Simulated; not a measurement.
Reactions of `BC=C(N)F`.

Gas-phase electronic energies from the program, PBE0-D4/def2-TZVP geometries. CCSD(T)/CBS is the MP2 limit (def2-TZVPP, def2-QZVPP) plus CCSD(T) − MP2 in def2-TZVPP, frozen cores. Double bonds are as drawn, so ΔE can hold a change between cis and trans. DFT in def2-TZVPP. Each species was taken in one conformer, which may not be the lowest.

```csv
reaction,r2SCAN-D4 (kJ/mol),CCSD(T)/CBS(def2) (kJ/mol)
`B/C=C(/N)F` + `[CH3][AlH][O][SiH3]` → `B[O][AlH][CH3]` + `N/C(F)=C/[SiH3]`,19,14
`B/C=C(/N)F` + `[CH3][Al]([CH3])[NH2]` → `[BH2][Al]([CH3])[CH3]` + `N/C=C(\N)F`,276,260
`B/C=C(/N)F` + `C[CH2][Al]([CH3])[OH]` → `[BH2][Al]([CH3])[CH2]C` + `N/C(F)=C\O`,335,320
`B/C=C(/N)F` + `CC(C)(C)O` → `BC(C)(C)C` + `N/C(F)=C\O`,105,90
```

Largest T1 diagnostic: 0.013, for `B[O][AlH][CH3]`.

Wall times of runs on species here: PBE0-D4/def2-TZVP vibrational analysis (8 runs), 1.9 to 5.1 min each. They ran on 2 to 4 threads of various Arm Neoverse and Intel Xeon processors (where recorded). Some shared hosts; development build.
